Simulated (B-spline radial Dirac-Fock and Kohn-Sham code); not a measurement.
The Cf atom: differential elastic cross section for electrons at 9.25 keV

Model: relativistic (Dirac) partial waves in the static field of the Dirac-Fock atom with Furness-McCarthy exchange, without polarisation or absorption potentials. Program: a radial atomic solver.

| θ (°) | dσ/dΩ (Å²/sr) | Sherman function |
| --- | --- | --- |
| 5 | 8.56 | 0.000 |
| 10 | 1.15 | -0.002 |
| 15 | 0.364 | -0.003 |
| 20 | 0.161 | 0.004 |
| 25 | 0.0828 | 0.017 |
| 30 | 0.0485 | 0.029 |
| 35 | 0.0313 | 0.028 |
| 40 | 0.0216 | 0.006 |
| 45 | 0.0158 | -0.035 |
| 50 | 0.0122 | -0.080 |
| 55 | 0.00989 | -0.111 |
| 60 | 0.00835 | -0.113 |
| 65 | 0.00721 | -0.082 |
| 70 | 0.00629 | -0.023 |
| 75 | 0.00547 | 0.055 |
| 80 | 0.00470 | 0.142 |
| 85 | 0.00397 | 0.229 |
| 90 | 0.00328 | 0.305 |
| 95 | 0.00266 | 0.357 |
| 100 | 0.00214 | 0.359 |
| 105 | 0.00177 | 0.280 |
| 110 | 0.00157 | 0.106 |
| 115 | 0.00156 | -0.119 |
| 120 | 0.00174 | -0.304 |
| 125 | 0.00211 | -0.395 |
| 130 | 0.00266 | -0.407 |
| 135 | 0.00335 | -0.377 |
| 140 | 0.00416 | -0.329 |
| 145 | 0.00503 | -0.277 |
| 150 | 0.00592 | -0.228 |
| 155 | 0.00678 | -0.182 |
| 160 | 0.00756 | -0.140 |
| 165 | 0.00822 | -0.102 |
| 170 | 0.00872 | -0.066 |
| 175 | 0.00903 | -0.033 |

The total elastic cross section is 1.19 Å², the first transport cross section 0.0659 Å² and the second, weighted with (3/2) sin²θ, 0.0945 Å². The mean deflection is ⟨1 − cos θ⟩ = 0.0554, and 1.7 % of the collisions scatter beyond 90°.

On this grid of angles the cross section has a minimum near 115°.

Phase shifts modulo π (rad) for κ = −1 to −5: -1.042, 0.109, -1.318, 0.725, -0.086.

Values without a named source are computed, but for edge energies of neutral atoms, which are taken from tables.
